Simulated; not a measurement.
Z-matrix (Å, degrees):
```
Ge
Ge 1 2.4617
Ge 2 2.4612 1 109.28
H 3 1.5620 2 108.40 1 -180.00
Ge 3 2.4538 4 109.74 2 -122.86
H 5 1.5525 3 112.11 4 51.21
H 5 1.5594 6 107.94 3 118.25
Ge 5 2.4530 6 112.31 7 118.37
H 8 1.5602 5 109.98 6 -51.32
Ge 8 2.4537 9 109.86 5 114.01
H 10 1.5527 8 112.24 9 50.58
H 10 1.5597 11 107.96 8 118.15
Ge 10 2.4537 11 112.24 12 118.15
H 13 1.5602 10 109.86 11 -50.58
Ge 13 2.4530 14 109.98 10 114.01
H 15 1.5525 13 112.31 14 51.32
H 15 1.5594 16 107.94 3 -118.25
H 16 2.1568 15 135.11 17 -179.71
Ge 18 1.5511 16 132.53 15 0.32
H 19 1.5586 18 108.48 16 -179.81
H 6 2.1568 5 135.11 7 179.71
Ge 21 1.5511 6 132.53 5 -0.32
H 22 1.5586 21 108.48 6 179.81
Ge 19 2.4576 18 112.92 16 61.01
H 24 1.5618 19 109.32 18 51.36
Ge 24 2.4540 25 109.65 2 123.56
H 26 1.5523 24 112.14 25 -50.81
H 26 1.5594 27 108.02 24 -118.26
Ge 26 2.4540 27 112.14 28 -118.26
H 29 1.5618 26 109.65 27 50.81
H 27 2.1567 26 133.56 28 180.00
Ge 31 1.5523 27 133.56 26 0.00
H 32 1.5594 31 108.02 27 180.00
Ge 32 2.4540 31 112.14 27 61.74
H 34 1.5618 32 109.65 31 50.81
Ge 32 2.4540 31 112.14 27 -61.74
H 36 1.5618 32 109.65 31 -50.81
Ge 36 2.4576 37 109.32 32 113.12
H 38 1.5511 36 112.92 37 51.36
H 38 1.5586 39 108.48 36 119.18
H 39 2.1568 38 132.53 40 -179.81
Ge 41 1.5525 39 135.11 38 0.32
H 42 1.5594 41 107.94 39 -179.71
Ge 42 2.4530 41 112.31 39 61.91
H 44 1.5602 42 109.98 41 51.32
Ge 44 2.4537 45 109.86 42 -114.01
H 46 1.5527 44 112.24 45 -50.58
H 46 1.5597 47 107.96 11 180.00
Ge 46 2.4537 47 112.24 11 61.85
H 49 1.5602 46 109.86 47 50.58
Ge 49 2.4530 50 109.98 46 -114.01
H 51 1.5525 49 112.31 50 -51.32
H 51 1.5594 52 107.94 49 -118.37
Ge 51 2.4538 52 112.11 53 -118.25
H 54 1.5620 51 109.74 52 51.21
H 52 2.1568 51 135.11 53 179.71
Ge 56 1.5511 52 132.53 51 -0.32
H 57 1.5586 56 108.48 52 179.81
Ge 38 2.4588 39 112.86 41 -60.59
F 59 1.7866 38 108.43 39 -50.72
Ge 57 2.4588 56 112.86 52 60.59
F 61 1.7866 57 108.43 56 50.72
Ge 44 2.4601 45 108.54 46 -122.70
Ge 13 2.4601 14 108.54 10 -122.70
Ge 54 2.4612 55 108.40 42 -122.86
```
Charge 0, multiplicity 1.

### Question
What is the computed HOMO, HOMO–LUMO gap, LUMO, vertical ionisation energy (Delta-SCF), total energy and dipole moment (PBE-D3(BJ)/def2-SVP)?

### Answer

```
Item                                            Result
--------------------------------------  --------------
HOMO                                          -5.98 eV
HOMO–LUMO gap                                  3.45 eV
LUMO                                          -2.53 eV
vertical ionisation energy (Delta-SCF)         7.31 eV
total energy                            -1644578.56 eV
dipole moment                                   1.42 D
```
